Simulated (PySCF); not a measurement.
C3H12GaN, neutral, multiplicity 1. Atoms are numbered in the order given.

```xyz
17

Ga     0.0000     0.0000     0.2094
C     -1.7081     0.9862     0.5044
H     -1.6864     2.0039     0.0799
H     -1.9022     1.0982     1.5841
H     -2.5786     0.4585     0.0799
C      1.7081     0.9862     0.5044
H      1.6864     2.0039     0.0799
H      2.5786     0.4585     0.0799
H      1.9022     1.0982     1.5841
C      0.0000    -1.9723     0.5044
H      0.0000    -2.1965     1.5841
H      0.8923    -2.4624     0.0799
H     -0.8923    -2.4624     0.0799
N      0.0000     0.0000    -1.9698
H      0.8233    -0.4754    -2.3381
H      0.0000     0.9507    -2.3381
H     -0.8233    -0.4754    -2.3381
```
Charge 0, spin multiplicity 1.

Coordinates come from a PBE0-D3(BJ)/def2-SVP optimisation. The isomer is the one that the SMILES or the coordinates give; other isomers of the formula were not compared. Other conformers were not sampled.

Calculation: M06-2X/def2-TZVP (PySCF).

Atomic charges (e):

| atom | IAO | Löwdin | Mulliken | meta-Löwdin |
|---|---|---|---|---|
| Ga1 | 0.87 | 0.11 | 0.57 | 0.64 |
| C2 | -0.77 | -0.53 | -0.68 | ? |
| H3 | 0.13 | 0.12 | 0.13 | ? |
| H4 | 0.14 | 0.13 | 0.15 | ? |
| H5 | 0.13 | 0.12 | 0.13 | ? |
| C6 | -0.77 | -0.53 | -0.68 | ? |
| H7 | 0.13 | 0.12 | 0.13 | ? |
| H8 | 0.13 | 0.12 | 0.13 | ? |
| H9 | 0.14 | 0.13 | 0.15 | ? |
| C10 | -0.77 | -0.53 | -0.68 | ? |
| H11 | 0.14 | 0.13 | 0.15 | ? |
| H12 | 0.13 | 0.12 | 0.13 | ? |
| H13 | 0.13 | 0.12 | 0.13 | ? |
| N14 | -0.62 | -0.12 | -0.66 | -0.49 |
| H15 | 0.29 | 0.17 | 0.29 | ? |
| H16 | 0.29 | 0.17 | 0.29 | ? |
| H17 | 0.29 | 0.17 | 0.29 | ? |

Task: Some entries are withheld; supply them. (The exact figures need the calculation; the answer reports its results.)

Result: 
- C2, meta-Löwdin: -0.61
- H3, meta-Löwdin: 0.10
- H4, meta-Löwdin: 0.11
- H5, meta-Löwdin: 0.10
- C6, meta-Löwdin: -0.61
- H7, meta-Löwdin: 0.10
- H8, meta-Löwdin: 0.10
- H9, meta-Löwdin: 0.11
- C10, meta-Löwdin: -0.61
- H11, meta-Löwdin: 0.11
- H12, meta-Löwdin: 0.10
- H13, meta-Löwdin: 0.10
- H15, meta-Löwdin: 0.25
- H16, meta-Löwdin: 0.25
- H17, meta-Löwdin: 0.25
